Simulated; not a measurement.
**Nudged elastic band run: C$_{2}$H$_{10}$BN**

Input:

```yaml
crystal:
  periodic: [false, false, false]
  atoms:
    - { symbol: B, position_ang: [0.001826, 0.254147, -0.025331] }
    - { symbol: "N", position_ang: [0.006146, 0.287317, 1.386417] }
    - { symbol: H, position_ang: [-0.843372, 0.295984, 1.948884] }
    - { symbol: H, position_ang: [0.858981, 0.316931, 1.942999] }
    - { symbol: C, position_ang: [1.385542, 0.245651, -0.80736] }
    - { symbol: H, position_ang: [1.484095, -0.676865, -1.41051] }
    - { symbol: H, position_ang: [1.436563, 1.079814, -1.531987] }
    - { symbol: H, position_ang: [2.276566, 0.312748, -0.15747] }
    - { symbol: C, position_ang: [-1.386804, 0.216631, -0.797852] }
    - { symbol: H, position_ang: [-1.455608, -0.68438, -1.43682] }
    - { symbol: H, position_ang: [-2.274367, 0.225534, -0.139597] }
    - { symbol: H, position_ang: [-1.475619, 1.076588, -1.488766] }
    - { symbol: H, position_ang: [0.05484, -3.128043, 1.89042] }
    - { symbol: H, position_ang: [0.04481, -2.397558, 1.705875] }
basis:
  gaussian: { orbitals: "6-31G*" }
hamiltonian:
  xc: pbe
  dispersion: d4
neb:
  order_check: false
  images: 9
  f_tol: 0.05
  max_iterations: 60
  final_atoms:
    - { symbol: B, position_ang: [0.10210502, -0.64836761, -0.05145151] }
    - { symbol: "N", position_ang: [-0.02641742, -0.26865833, 1.5770693] }
    - { symbol: H, position_ang: [-0.22420584, 0.73425642, 1.70498704] }
    - { symbol: H, position_ang: [0.84505603, -0.48057317, 2.07981979] }
    - { symbol: C, position_ang: [1.34521305, 0.2339414, -0.60042753] }
    - { symbol: H, position_ang: [1.51735492, 0.01336004, -1.67000435] }
    - { symbol: H, position_ang: [1.17082118, 1.32947815, -0.54048989] }
    - { symbol: H, position_ang: [2.30887333, 0.02988831, -0.09028312] }
    - { symbol: C, position_ang: [-1.34118147, -0.28464283, -0.69158439] }
    - { symbol: H, position_ang: [-2.19100149, -0.83883565, -0.24302759] }
    - { symbol: H, position_ang: [-1.59095518, 0.79633093, -0.63413244] }
    - { symbol: H, position_ang: [-1.34864244, -0.53985036, -1.76727088] }
    - { symbol: H, position_ang: [0.33418211, -1.85631629, -0.01876376] }
    - { symbol: H, position_ang: [-0.7876028, -0.79551199, 2.02446131] }
  initial_path:
    images:
      - { positions_ang: [[0.001826, 0.254147, -0.025331], [0.006146, 0.287317, 1.386417], [-0.843372, 0.295984, 1.948884], [0.858981, 0.316931, 1.942999], [1.385542, 0.245651, -0.80736], [1.484095, -0.676865, -1.41051], [1.436563, 1.079814, -1.531987], [2.276566, 0.312748, -0.15747], [-1.386804, 0.216631, -0.797852], [-1.455608, -0.68438, -1.43682], [-2.274367, 0.225534, -0.139597], [-1.475619, 1.076588, -1.488766], [0.05484, -3.128043, 1.89042], [0.04481, -2.397558, 1.705875]] }
      - { positions_ang: [[0.00118522, 0.20462492, -0.01662797], [0.0051415, 0.19436138, 1.49098405], [-0.84935245, 0.13579244, 2.04131634], [0.86256815, 0.26302485, 2.04689434], [1.38506047, 0.21527195, -0.8016759], [1.53122837, -0.72723204, -1.33838238], [1.39761557, 1.00246072, -1.56608139], [2.25120485, 0.36568165, -0.1536358], [-1.38704251, 0.18815737, -0.79371573], [-1.55277118, -0.7230994, -1.27721747], [-2.21907037, 0.36362342, -0.18920234], [-1.4181131, 0.90763585, -1.56252361], [0.05814028, -2.7913237, 1.58212174], [0.0478042, -2.17448041, 1.61664813]] }
      - { positions_ang: [[0.00054444, 0.15510284, -0.00792495], [0.004137, 0.10140576, 1.59555109], [-0.85533291, -0.02439912, 2.13374868], [0.86615531, 0.2091187, 2.15078968], [1.38457893, 0.18489291, -0.7959918], [1.57836174, -0.77759908, -1.26625475], [1.35866814, 0.92510745, -1.60017579], [2.2258437, 0.4186153, -0.14980161], [-1.38728102, 0.15968374, -0.78957946], [-1.64993435, -0.76181879, -1.11761495], [-2.16377374, 0.50171283, -0.23880769], [-1.3606072, 0.7386837, -1.63628121], [0.06144056, -2.45460441, 1.27382349], [0.0507984, -1.95140283, 1.52742126]] }
      - { positions_ang: [[-9.634e-05, 0.10558076, 0.00077808], [0.0031325, 0.00845014, 1.70011814], [-0.86131336, -0.18459068, 2.22618102], [0.86974246, 0.15521255, 2.25468503], [1.3840974, 0.15451386, -0.7903077], [1.62549511, -0.82796612, -1.19412713], [1.3197207, 0.84775417, -1.63427018], [2.20048255, 0.47154896, -0.14596741], [-1.38751953, 0.13121012, -0.78544319], [-1.74709753, -0.80053819, -0.95801242], [-2.10847711, 0.63980225, -0.28841303], [-1.3031013, 0.56973154, -1.71003882], [0.06474084, -2.11788511, 0.96552523], [0.05379261, -1.72832524, 1.43819439]] }
      - { positions_ang: [[-0.00073712, 0.05605868, 0.0094811], [0.002128, -0.08450548, 1.80468519], [-0.86729381, -0.34478224, 2.31861336], [0.87332961, 0.10130639, 2.35858037], [1.38361586, 0.12413482, -0.7846236], [1.67262848, -0.87833316, -1.12199951], [1.28077327, 0.77040089, -1.66836458], [2.1751214, 0.52448261, -0.14213322], [-1.38775804, 0.10273649, -0.78130692], [-1.84426071, -0.83925759, -0.79840989], [-2.05318048, 0.77789166, -0.33801837], [-1.2455954, 0.40077939, -1.78379643], [0.06804112, -1.78116582, 0.65722697], [0.05678681, -1.50524765, 1.34896752]] }
      - { positions_ang: [[-0.00137789, 0.0065366, 0.01818413], [0.00112349, -0.1774611, 1.90925223], [-0.87327426, -0.5049738, 2.4110457], [0.87691676, 0.04740024, 2.46247571], [1.38313433, 0.09375577, -0.77893951], [1.71976185, -0.92870019, -1.04987189], [1.24182584, 0.69304761, -1.70245897], [2.14976025, 0.57741626, -0.13829902], [-1.38799655, 0.07426286, -0.77717065], [-1.94142388, -0.87797698, -0.63880736], [-1.99788385, 0.91598108, -0.38762371], [-1.1880895, 0.23182724, -1.85755403], [0.0713414, -1.44444652, 0.34892871], [0.05978101, -1.28217007, 1.25974065]] }
      - { positions_ang: [[0.01931869, -0.12444424, 0.004257], [-0.00438469, -0.19570055, 1.84281565], [-0.74346058, -0.25712776, 2.26983397], [0.87054462, -0.05819444, 2.38594453], [1.37555007, 0.12179289, -0.74323711], [1.67928046, -0.74028815, -1.17389838], [1.22762491, 0.82033372, -1.47006515], [2.18158287, 0.46791067, -0.12869584], [-1.37863353, 0.00248172, -0.7600534], [-1.9913394, -0.87014872, -0.55965141], [-1.91649812, 0.89205105, -0.43692546], [-1.22020009, 0.07749172, -1.8394974], [0.12390954, -1.52682048, 0.27539022], [-0.10969575, -1.18483845, 1.41268479]] }
      - { positions_ang: [[0.04001527, -0.25542509, -0.00967013], [-0.00989287, -0.21394, 1.77637906], [-0.61364689, -0.00928171, 2.12862224], [0.86417247, -0.16378912, 2.30941334], [1.36796582, 0.14983002, -0.70753471], [1.63879908, -0.5518761, -1.29792487], [1.21342397, 0.94761983, -1.23767134], [2.21340548, 0.35840508, -0.11909266], [-1.36927052, -0.06929942, -0.74293615], [-2.04125493, -0.86232045, -0.48049546], [-1.83511238, 0.86812102, -0.4862272], [-1.25231067, -0.0768438, -1.82144077], [0.17647768, -1.60919443, 0.20185173], [-0.27917251, -1.08750683, 1.56562892]] }
      - { positions_ang: [[0.06071185, -0.38640593, -0.02359725], [-0.01540105, -0.23217944, 1.70994247], [-0.48383321, 0.23856433, 1.98741051], [0.85780032, -0.2693838, 2.23288216], [1.36038156, 0.17786715, -0.67183232], [1.59831769, -0.36346406, -1.42195137], [1.19922304, 1.07490593, -1.00527752], [2.2452281, 0.24889949, -0.10948948], [-1.3599075, -0.14108056, -0.7258189], [-2.09117045, -0.85449218, -0.4013395], [-1.75372665, 0.84419099, -0.53552895], [-1.28442126, -0.23117932, -1.80338414], [0.22904583, -1.69156838, 0.12831323], [-0.44864928, -0.99017522, 1.71857305]] }
      - { positions_ang: [[0.08140844, -0.51738677, -0.03752438], [-0.02090924, -0.25041889, 1.64350589], [-0.35401952, 0.48641038, 1.84619878], [0.85142818, -0.37497849, 2.15635098], [1.3527973, 0.20590427, -0.63612992], [1.55783631, -0.17505201, -1.54597786], [1.18502211, 1.20219204, -0.77288371], [2.27705071, 0.1393939, -0.0998863], [-1.35054448, -0.21286169, -0.70870164], [-2.14108597, -0.84666392, -0.32218355], [-1.67234092, 0.82026096, -0.58483069], [-1.31653185, -0.38551484, -1.78532751], [0.28161397, -1.77394234, 0.05477474], [-0.61812604, -0.8928436, 1.87151718]] }
      - { positions_ang: [[0.10210502, -0.64836761, -0.05145151], [-0.02641742, -0.26865833, 1.5770693], [-0.22420584, 0.73425642, 1.70498704], [0.84505603, -0.48057317, 2.07981979], [1.34521305, 0.2339414, -0.60042753], [1.51735492, 0.01336004, -1.67000435], [1.17082118, 1.32947815, -0.54048989], [2.30887333, 0.02988831, -0.09028312], [-1.34118147, -0.28464283, -0.69158439], [-2.19100149, -0.83883565, -0.24302759], [-1.59095518, 0.79633093, -0.63413244], [-1.34864244, -0.53985036, -1.76727088], [0.33418211, -1.85631629, -0.01876376], [-0.7876028, -0.79551199, 2.02446131]] }
```

Command:

```bash
$ dft run input.yaml --threads 1 --pin off --max-ram 2048MiB --backend cpu --events-out ev --progress --plain --runs-dir out
```

Output, in part (warnings, iteration lines, the closing report on the highest movable image, with atoms numbered from 0):

```
NEB end point (image 0): max|allowed force component| = 2.170e-2 eV/Å (the criterion of neb.relax_end_points is 1.000e-2)
NEB end point (image 10): max|allowed force component| = 1.707e-3 eV/Å (the criterion of neb.relax_end_points is 1.000e-2)
NEB iter   1: max|band force component| = 2.882e1 eV/Å  barrier→ = 6.7474 eV  barrier← = 6.5244 eV  Δτ_max = 0.2000 Å  (294 SCF iters)
NEB iter   2: max|band force component| = 5.452e0 eV/Å  barrier→ = 2.4086 eV  barrier← = 2.1855 eV  Δτ_max = 0.2000 Å  (272 SCF iters)
NEB iter   3: max|band force component| = 5.487e0 eV/Å  barrier→ = 1.9932 eV  barrier← = 1.7702 eV  Δτ_max = 0.1003 Å  (252 SCF iters)
NEB iter   4: max|band force component| = 1.353e0 eV/Å  barrier→ = 1.8979 eV  barrier← = 1.6749 eV  Δτ_max = 0.2000 Å  (248 SCF iters)
NEB iter   5: max|band force component| = 7.727e-1 eV/Å  barrier→ = 1.7901 eV  barrier← = 1.5671 eV  Δτ_max = 0.1991 Å  (242 SCF iters)
NEB iter   6: max|band force component| = 1.576e0 eV/Å  barrier→ = 1.5669 eV  barrier← = 1.3439 eV  Δτ_max = 0.1001 Å  (243 SCF iters)
NEB iter   7: max|band force component| = 9.015e-1 eV/Å  barrier→ = 1.3498 eV  barrier← = 1.1268 eV  Δτ_max = 0.1003 Å  (244 SCF iters)
NEB iter   8: max|band force component| = 9.591e-1 eV/Å  barrier→ = 1.2187 eV  barrier← = 0.9957 eV  CI = image 5  Δτ_max = 0.2000 Å  (241 SCF iters)
NEB iter   9: max|band force component| = 1.284e0 eV/Å  barrier→ = 1.6722 eV  barrier← = 1.4492 eV  CI = image 5  Δτ_max = 0.2000 Å  (240 SCF iters)
NEB iter  10: max|band force component| = 1.168e0 eV/Å  barrier→ = 1.9105 eV  barrier← = 1.6875 eV  CI = image 5  Δτ_max = 0.0999 Å  (244 SCF iters)
NEB iter  11: max|band force component| = 1.015e0 eV/Å  barrier→ = 1.9194 eV  barrier← = 1.6964 eV  CI = image 5  Δτ_max = 0.1993 Å  (233 SCF iters)
NEB iter  12: max|band force component| = 3.667e-1 eV/Å  barrier→ = 1.8217 eV  barrier← = 1.5987 eV  CI = image 5  Δτ_max = 0.1987 Å  (238 SCF iters)
NEB iter  13: max|band force component| = 4.319e-1 eV/Å  barrier→ = 1.7863 eV  barrier← = 1.5633 eV  CI = image 5  Δτ_max = 0.0999 Å  (239 SCF iters)
NEB iter  14: max|band force component| = 4.668e-1 eV/Å  barrier→ = 1.7676 eV  barrier← = 1.5446 eV  CI = image 5  Δτ_max = 0.0501 Å  (242 SCF iters)
NEB iter  15: max|band force component| = 2.971e-1 eV/Å  barrier→ = 1.7580 eV  barrier← = 1.5350 eV  CI = image 5  Δτ_max = 0.0501 Å  (246 SCF iters)
NEB iter  16: max|band force component| = 2.835e-1 eV/Å  barrier→ = 1.7488 eV  barrier← = 1.5258 eV  CI = image 5  Δτ_max = 0.0999 Å  (245 SCF iters)
NEB iter  17: max|band force component| = 2.495e-1 eV/Å  barrier→ = 1.7309 eV  barrier← = 1.5079 eV  CI = image 5  Δτ_max = 0.2000 Å  (241 SCF iters)
NEB iter  18: max|band force component| = 2.274e-1 eV/Å  barrier→ = 1.7015 eV  barrier← = 1.4785 eV  CI = image 5  Δτ_max = 0.1992 Å  (236 SCF iters)
NEB iter  19: max|band force component| = 2.473e-1 eV/Å  barrier→ = 1.6887 eV  barrier← = 1.4657 eV  CI = image 5  Δτ_max = 0.1006 Å  (238 SCF iters)
NEB iter  20: max|band force component| = 2.253e-1 eV/Å  barrier→ = 1.6856 eV  barrier← = 1.4625 eV  CI = image 5  Δτ_max = 0.1000 Å  (245 SCF iters)
NEB iter  21: max|band force component| = 3.799e-1 eV/Å  barrier→ = 1.6845 eV  barrier← = 1.4615 eV  CI = image 5  Δτ_max = 0.1002 Å  (249 SCF iters)
NEB iter  22: max|band force component| = 5.506e-1 eV/Å  barrier→ = 1.6845 eV  barrier← = 1.4614 eV  CI = image 5  Δτ_max = 0.1981 Å  (239 SCF iters)
NEB iter  23: max|band force component| = 1.017e0 eV/Å  barrier→ = 1.6844 eV  barrier← = 1.4614 eV  CI = image 5  Δτ_max = 0.1236 Å  (236 SCF iters)
NEB iter  24: max|band force component| = 1.100e0 eV/Å  barrier→ = 1.6844 eV  barrier← = 1.4614 eV  CI = image 5  Δτ_max = 0.1972 Å  (221 SCF iters)
NEB iter  25: max|band force component| = 8.850e-1 eV/Å  barrier→ = 1.6844 eV  barrier← = 1.4614 eV  CI = image 5  Δτ_max = 0.1961 Å  (208 SCF iters)
NEB iter  26: max|band force component| = 2.391e-1 eV/Å  barrier→ = 1.6844 eV  barrier← = 1.4614 eV  CI = image 5  Δτ_max = 0.1977 Å  (194 SCF iters)
NEB iter  27: max|band force component| = 2.429e-1 eV/Å  barrier→ = 1.6844 eV  barrier← = 1.4614 eV  CI = image 5  Δτ_max = 0.0999 Å  (197 SCF iters)
NEB iter  28: max|band force component| = 2.063e-1 eV/Å  barrier→ = 1.6844 eV  barrier← = 1.4614 eV  CI = image 5  Δτ_max = 0.1550 Å  (192 SCF iters)
NEB iter  29: max|band force component| = 2.111e-1 eV/Å  barrier→ = 1.6844 eV  barrier← = 1.4614 eV  CI = image 5  Δτ_max = 0.1979 Å  (192 SCF iters)
NEB iter  30: max|band force component| = 3.049e-1 eV/Å  barrier→ = 1.6844 eV  barrier← = 1.4614 eV  CI = image 5  Δτ_max = 0.1981 Å  (189 SCF iters)
NEB iter  31: max|band force component| = 2.365e-1 eV/Å  barrier→ = 1.6844 eV  barrier← = 1.4614 eV  CI = image 5  Δτ_max = 0.1993 Å  (178 SCF iters)
NEB iter  32: max|band force component| = 1.926e-1 eV/Å  barrier→ = 1.6844 eV  barrier← = 1.4614 eV  CI = image 5  Δτ_max = 0.1154 Å  (179 SCF iters)
NEB iter  33: max|band force component| = 8.497e-2 eV/Å  barrier→ = 1.6844 eV  barrier← = 1.4614 eV  CI = image 5  Δτ_max = 0.2000 Å  (177 SCF iters)
NEB iter  34: max|band force component| = 2.243e-1 eV/Å  barrier→ = 1.6844 eV  barrier← = 1.4614 eV  CI = image 5  Δτ_max = 0.0999 Å  (180 SCF iters)
NEB iter  35: max|band force component| = 1.924e-1 eV/Å  barrier→ = 1.6844 eV  barrier← = 1.4614 eV  CI = image 5  Δτ_max = 0.0998 Å  (179 SCF iters)
NEB iter  36: max|band force component| = 1.513e-1 eV/Å  barrier→ = 1.6844 eV  barrier← = 1.4614 eV  CI = image 5  Δτ_max = 0.1977 Å  (180 SCF iters)
NEB iter  37: max|band force component| = 1.776e-1 eV/Å  barrier→ = 1.6844 eV  barrier← = 1.4614 eV  CI = image 5  Δτ_max = 0.0953 Å  (167 SCF iters)
NEB iter  38: max|band force component| = 2.335e-1 eV/Å  barrier→ = 1.6844 eV  barrier← = 1.4614 eV  CI = image 5  Δτ_max = 0.0951 Å  (176 SCF iters)
NEB iter  39: max|band force component| = 1.592e-1 eV/Å  barrier→ = 1.6844 eV  barrier← = 1.4614 eV  CI = image 5  Δτ_max = 0.1992 Å  (182 SCF iters)
NEB iter  40: max|band force component| = 6.828e-1 eV/Å  barrier→ = 1.6844 eV  barrier← = 1.4614 eV  CI = image 5  Δτ_max = 0.1987 Å  (179 SCF iters)
NEB iter  41: max|band force component| = 1.271e0 eV/Å  barrier→ = 1.6844 eV  barrier← = 1.4614 eV  CI = image 5  Δτ_max = 0.1823 Å  (180 SCF iters)
NEB iter  42: max|band force component| = 9.668e-1 eV/Å  barrier→ = 1.6844 eV  barrier← = 1.4614 eV  CI = image 5  Δτ_max = 0.1859 Å  (187 SCF iters)
NEB iter  43: max|band force component| = 9.460e-1 eV/Å  barrier→ = 1.6844 eV  barrier← = 1.4614 eV  CI = image 5  Δτ_max = 0.1743 Å  (190 SCF iters)
NEB iter  44: max|band force component| = 7.643e-1 eV/Å  barrier→ = 1.6844 eV  barrier← = 1.4614 eV  CI = image 5  Δτ_max = 0.1808 Å  (178 SCF iters)
NEB iter  45: max|band force component| = 7.250e-1 eV/Å  barrier→ = 1.6844 eV  barrier← = 1.4614 eV  CI = image 5  Δτ_max = 0.1954 Å  (183 SCF iters)
NEB iter  46: max|band force component| = 9.752e-1 eV/Å  barrier→ = 1.6844 eV  barrier← = 1.4614 eV  CI = image 5  Δτ_max = 0.2000 Å  (182 SCF iters)
NEB iter  47: max|band force component| = 1.341e0 eV/Å  barrier→ = 1.6844 eV  barrier← = 1.4614 eV  CI = image 5  Δτ_max = 0.1988 Å  (181 SCF iters)
NEB iter  48: max|band force component| = 1.022e0 eV/Å  barrier→ = 1.6844 eV  barrier← = 1.4614 eV  CI = image 5  Δτ_max = 0.1992 Å  (177 SCF iters)
NEB iter  49: max|band force component| = 5.253e-1 eV/Å  barrier→ = 1.6844 eV  barrier← = 1.4614 eV  CI = image 5  Δτ_max = 0.1987 Å  (179 SCF iters)
NEB iter  50: max|band force component| = 1.656e-1 eV/Å  barrier→ = 1.6844 eV  barrier← = 1.4614 eV  CI = image 5  Δτ_max = 0.1985 Å  (174 SCF iters)
NEB iter  51: max|band force component| = 1.189e-1 eV/Å  barrier→ = 1.6844 eV  barrier← = 1.4614 eV  CI = image 5  Δτ_max = 0.1157 Å  (176 SCF iters)
NEB iter  52: max|band force component| = 8.293e-2 eV/Å  barrier→ = 1.6844 eV  barrier← = 1.4614 eV  CI = image 5  Δτ_max = 0.0212 Å  (183 SCF iters)
NEB iter  53: max|band force component| = 2.527e-2 eV/Å  barrier→ = 1.6844 eV  barrier← = 1.4614 eV  CI = image 5  Δτ_max = 0.0000 Å  (412 SCF iters)
Total energy: -4396.29307880 eV, -161.5607907314 hartree
Atom 0 at     0.009164    -0.355535     0.108444 Å, force     0.000000     0.000004     0.000002 eV/Å
Atom 1 at     0.019786     0.157319     1.614814 Å, force    -0.000001     0.000002    -0.000001 eV/Å
Atom 2 at    -0.828452     0.593478     1.976001 Å, force     0.000000    -0.000000     0.000000 eV/Å
Atom 3 at     0.870046     0.601367     1.961338 Å, force    -0.000000    -0.000000     0.000001 eV/Å
Atom 4 at     1.393227    -0.128966    -0.655028 Å, force     0.000000    -0.000000    -0.000000 eV/Å
Atom 5 at     1.458464    -0.709433    -1.591963 Å, force    -0.000001     0.000002    -0.000001 eV/Å
Atom 6 at     1.482906     0.940351    -0.930685 Å, force     0.000001    -0.000000     0.000002 eV/Å
Atom 7 at     2.282457    -0.382151    -0.048167 Å, force    -0.000000    -0.000002    -0.000001 eV/Å
Atom 8 at    -1.389848    -0.141735    -0.631088 Å, force     0.000000    -0.000001     0.000000 eV/Å
Atom 9 at    -1.465831    -0.722767    -1.566861 Å, force    -0.000001    -0.000003     0.000002 eV/Å
Atom 10 at    -2.266148    -0.403098    -0.009075 Å, force    -0.000000     0.000004     0.000001 eV/Å
Atom 11 at    -1.494091     0.926715    -0.904981 Å, force     0.000001    -0.000001    -0.000004 eV/Å
Atom 12 at     0.018662    -1.760804     0.462343 Å, force    -0.000001    -0.000001     0.000000 eV/Å
Atom 13 at     0.023258    -1.190242     1.293810 Å, force     0.000001    -0.000002    -0.000001 eV/Å
Dipole moment:     0.002118     0.180303     0.342867 e Å
```

The run converged. The profile has 2 maxima (images 5, 9) with wells between them (image 7): this band takes more than one step, which may be the mechanism or a detour left from its start path. Neighbouring images differ by up to 1.4 eV, so the band resolves the path poorly. A vibrational analysis at the climbing image gives one clearly imaginary mode, 1259i cm⁻¹: a first-order saddle point. The orbitals stay closed-shell, which can raise the energy where a bond breaks towards radicals; this wasn't checked here.

Final band (atoms are numbered from 1 in the order of the input):

```json
{"image": "0", "path coordinate (Å)": "0.00", "energy (eV)": "0.00", "H13–H14 (Å)": "0.75", "B1–H13 (Å)": "3.89", "N2–H14 (Å)": "2.70"}
{"image": "1", "path coordinate (Å)": "0.74", "energy (eV)": "0.00", "H13–H14 (Å)": "0.75", "B1–H13 (Å)": "3.63", "N2–H14 (Å)": "2.78"}
{"image": "2", "path coordinate (Å)": "1.48", "energy (eV)": "0.02", "H13–H14 (Å)": "0.75", "B1–H13 (Å)": "3.29", "N2–H14 (Å)": "2.74"}
{"image": "3", "path coordinate (Å)": "2.22", "energy (eV)": "0.11", "H13–H14 (Å)": "0.75", "B1–H13 (Å)": "2.81", "N2–H14 (Å)": "2.49"}
{"image": "4", "path coordinate (Å)": "2.96", "energy (eV)": "0.57", "H13–H14 (Å)": "0.76", "B1–H13 (Å)": "2.12", "N2–H14 (Å)": "2.05"}
{"image": "5", "path coordinate (Å)": "3.70", "energy (eV)": "1.68", "H13–H14 (Å)": "1.01", "B1–H13 (Å)": "1.45", "N2–H14 (Å)": "1.39"}
{"image": "6", "path coordinate (Å)": "4.89", "energy (eV)": "0.32", "H13–H14 (Å)": "2.26", "B1–H13 (Å)": "1.23", "N2–H14 (Å)": "1.02"}
{"image": "7", "path coordinate (Å)": "6.07", "energy (eV)": "0.23", "H13–H14 (Å)": "2.51", "B1–H13 (Å)": "1.23", "N2–H14 (Å)": "1.03"}
{"image": "8", "path coordinate (Å)": "7.26", "energy (eV)": "0.29", "H13–H14 (Å)": "2.53", "B1–H13 (Å)": "1.23", "N2–H14 (Å)": "1.03"}
{"image": "9", "path coordinate (Å)": "8.44", "energy (eV)": "0.30", "H13–H14 (Å)": "2.57", "B1–H13 (Å)": "1.23", "N2–H14 (Å)": "1.03"}
{"image": "10", "path coordinate (Å)": "9.63", "energy (eV)": "0.22", "H13–H14 (Å)": "2.56", "B1–H13 (Å)": "1.23", "N2–H14 (Å)": "1.03"}
```

Run time: 22 min on 1 thread of Arm Neoverse V1, with other jobs on the host, peak memory 0.15 GiB.
